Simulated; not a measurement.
All-electron atom: Pa+ in [Rn] 5f3 7s1 (not the ground configuration).

All-electron calculation, Dirac Kohn-Sham, PBEsol, spin-unpolarised, spherical densities, finite nucleus; open shells fill j = l - 1/2 first; Fermi nuclear charge, rms radius 5.6995 fm. Program: a radial shooting solver on a logarithmic mesh with Libxc functionals.

Energy parts (hartree):
| part | energy |
|---|---|
| total | -27279.4272 |
| kinetic | 33167.4450 |
| electron-nucleus | -70181.1411 |
| Hartree | 10196.4140 |
| exchange-correlation | -462.1451 |

Orbitals (lengths in bohr, moments of r in powers of bohr; <r^-3> diverges for s and p1/2):
orbital  occ.  eigenvalue (hartree)      <r>  <r^-3>   <1/r>       <r^4>  small-component weight
1s1/2       2             -4137.783  0.01389       -   120.1   2.082e-07                1.24e-01
2s1/2       2             -769.6981  0.05752       -   30.29  0.00002840                2.92e-02
2p1/2       2             -742.7176  0.04661       -   30.28  0.00001626                2.93e-02
2p3/2       4             -609.5698  0.05670   33940   22.50  0.00003018                2.49e-02
3s1/2       2             -193.5723   0.1497       -   11.04    0.001011                1.00e-02
3p1/2       2             -181.1370   0.1406       -   10.95   0.0008578                9.96e-03
3p3/2       4             -150.5535   0.1588    8377   8.901    0.001346                8.66e-03
3d3/2       4             -130.4851   0.1370    1489   8.805   0.0008549                8.55e-03
3d5/2       6             -124.2398   0.1424    1153   8.386   0.0009733                8.23e-03
4s1/2       2             -48.96438   0.3259       -   4.730     0.02068                3.61e-03
4p1/2       2             -43.35046   0.3243       -   4.623     0.02110                3.51e-03
4p3/2       4             -35.41987   0.3606    2194   3.915     0.03187                3.01e-03
4d3/2       4             -26.37457   0.3579   364.9   3.734     0.03374                2.80e-03
4d5/2       6             -24.91094   0.3689   275.1   3.587     0.03786                2.68e-03
4f5/2       6             -13.03017   0.3597   67.24   3.315     0.04152                2.34e-03
4f7/2       8             -12.65291   0.3652   63.02   3.260     0.04393                2.29e-03
5s1/2       2             -10.82033   0.6832       -   2.088      0.3830                1.14e-03
5p1/2       2              -8.65703   0.7120       -   1.977      0.4644                1.05e-03
5p3/2       4              -6.81075   0.7919   508.4   1.715      0.7112                8.80e-04
5d3/2       4              -3.63685   0.8942   68.78   1.487       1.260                6.88e-04
5d5/2       6              -3.36598   0.9233   51.08   1.432       1.436                6.50e-04
5f5/2       3              -0.21588    1.709   4.373  0.8167       41.21                2.35e-04
5f7/2       0              -0.19316    1.794   3.888  0.7853       53.49                2.20e-04
6s1/2       2              -1.78844    1.529       -  0.8683       9.850                2.68e-04
6p1/2       2              -1.18175    1.721       -  0.7627       16.64                2.10e-04
6p3/2       4              -0.89487    1.968   75.48  0.6538       28.83                1.61e-04
7s1/2       1              -0.31427    3.945       -  0.3183       446.3                3.99e-05

The highest occupied level is 5f5/2 at -5.874 eV. Summed over all electrons, <r^2> = 77.95 bohr^2, which gives a Langevin (diamagnetic) susceptibility term of -61.7 x 10^-6 cm^3/mol. The density falls to 0.001 e/bohr^3 at r = 4.73 bohr.

The run behind this took 0.28 s on one thread (processor not recorded).
